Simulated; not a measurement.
Relaxation path of Al(Me)(OiPr) (intended: SMILES [CH3][Al][O]C(C)C) (every atom displaced at random, sigma 0.30 A). Calculation: PBE0/def2-TZVP, unrestricted.

```xyz
16

Al     0.7789    -0.1102     1.9837
C     -0.3123     1.3458     3.0971
H     -0.1830     1.0772     3.8912
H     -0.9044     1.8115     3.2219
H      0.4483     2.1260     4.2646
O     -0.2265    -0.5753     0.3751
C      0.1297    -0.1554    -0.7909
C     -0.8685    -1.4817    -1.3973
C      0.6346     0.5409    -2.3898
H     -1.5603     0.1610    -1.0077
H      0.7688    -2.5192    -1.3792
H     -0.9896    -1.8331    -2.6318
H     -1.3208    -2.3262    -0.4601
H      0.7908     1.7750    -2.0260
H      1.8298     0.2118    -1.9638
H      0.9847    -0.0480    -2.7868
```
Charge 0, spin multiplicity 2.

Energy above the end point at the optimiser's evaluations (trial steps that it rejected included):

(evaluation, kcal/mol): (1, 641.29); (4, 51.79); (6, 6.16); (9, 1.13); (12, 0.22); (14, 0.05); (17, 0.03); (20, 0.03); (22, 0.09); (25, 0.02); (28, 0.01); (31, 0.01); (33, 0.00); (36, 0.00); (39, 0.00); (41, 0.00); (44, 0.00); (47, 0.00); (49, 0.00); (52, 0.00)

Distances along the way (Å):

| evaluation | C8–H11 | C7–H10 | C2–H5 |
|---|---|---|---|
| 1 | 1.94 | 1.73 | 1.60 |
| 11 | 1.10 | 1.10 | 1.09 |
| 21 | 1.09 | 1.10 | 1.10 |
| 31 | 1.09 | 1.10 | 1.09 |
| 41 | 1.09 | 1.10 | 1.09 |
| 52 | 1.09 | 1.10 | 1.09 |

Outcome: the intended bonds are there; very flat minimum (lowest mode 12 cm⁻¹; its symmetry is not resolved) (C1). <S²> = 0.75.
